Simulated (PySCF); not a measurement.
Someone meant to run CASSCF(4,6)/STO-3G (PySCF) on H2Cl3InS (SMILES S.[Cl][In]([Cl])[Cl]), singlet, at a GFN2-xTB geometry (such geometries of metal compounds can be far from the true shape) (all electrons, no relativity).

Input for PySCF:
```python
from pyscf import gto, scf, mcscf
import numpy

mol = gto.Mole()
mol.atom = '''
    In    0.244875    0.176566   -0.017773
    Cl    1.589619   -0.849029   -1.578510
    Cl    0.581458   -0.368626    2.215595
    Cl   -0.703329    2.227762   -0.466984
    S    -2.059570   -1.418778   -0.213350
    H    -1.453663   -2.339989    0.537769
    H    -2.543819   -0.783136    0.854995
'''
mol.basis = 'sto-3g'
mol.charge = 0
mol.spin = 0
mol.verbose = 4
mol.build()

mf = scf.RHF(mol)
mf.kernel()
mc = mcscf.CASSCF(mf, 6, 4)
mc.fix_spin_(ss=0.0)
mc.max_cycle_macro = 1
mc.kernel()
occ = numpy.linalg.eigvalsh(mc.fcisolver.make_rdm1(mc.ci, mc.ncas, mc.nelecas))[::-1]
ss = mc.fcisolver.spin_square(mc.ci, mc.ncas, mc.nelecas)[0]
print('natural occupations', occ.round(4), ' <S^2>', round(ss, 4))
```

Output, abridged:

```
CAS (2e+2e, 6o), ncore = 57, nvir = 2
max_cycle_macro = 1
max_cycle_micro = 4
conv_tol = 1e-07
conv_tol_grad = None
orbital rotation max_stepsize = 0.02
orbital rotation threshold for CI restart = 0.01
augmented hessian ah_max_cycle = 30
augmented hessian ah_conv_tol = 1e-12
augmented hessian ah_linear dependence = 1e-14
augmented hessian ah_level shift = 1e-08
augmented hessian ah_start_tol = 2.5
augmented hessian ah_start_cycle = 3
augmented hessian ah_grad_trust_region = 3
kf_trust_region = 3
kf_interval = 4
ci_response_space = 4
ci_grad_trust_region = 3
with_dep4 0
natorb = False
canonicalization = True
sorting_mo_energy = False
ao2mo_level = 2
internal_rotation = False
******** <class 'pyscf.fci.addons.SpinPenaltyFCISolver'> ********
max. cycles = 50
conv_tol = 1e-08
davidson only = True
linear dependence = 1e-12
level shift = 0.001
max iter space = 12
nroots = 1
pspace_size = 400
spin = None
CASCI E = -7441.25161960720  S^2 = 0.0000000
Set conv_tol_grad to 0.000316228
macro iter   1 ( 21 JK    4 micro), CASSCF E = -7441.25342599053  dE = -1.80638333e-03  S^2 = 0.0000000
               |grad[o]|=0.00359  |grad[c]|=0.0429  |ddm|=0.0521  |maxRot[o]|= 0.26
1-step CASSCF not converged,   1 macro ( 21 JK   4 micro) steps
CASSCF canonicalization
Density matrix diagonal elements [1.99923440e+00 1.99469676e+00 2.74650805e-03 9.79101845e-04
 2.26813437e-05 2.32055332e-03]
CASSCF energy = -7441.25342599053
CASCI E = -7441.25342599053  E(CI) = -3.35209212152495  S^2 = 0.0000000
natural occupations [1.9993e+00 1.9947e+00 5.5000e-03 6.0000e-04 0.0000e+00 0.0000e+00]  <S^2> 0.0
```

### Question
Find the mistake and give the fix.

### Answer
max_cycle_macro is too small. The run doesn't converge: `1-step CASSCF not converged,   1 macro ( 21 JK   4 micro) steps`. Mend: leave the default.
```diff
 mc.fix_spin_(ss=0.0)
-mc.max_cycle_macro = 1
 mc.kernel()
```
The mended run converges to -7441.26135 Eh.
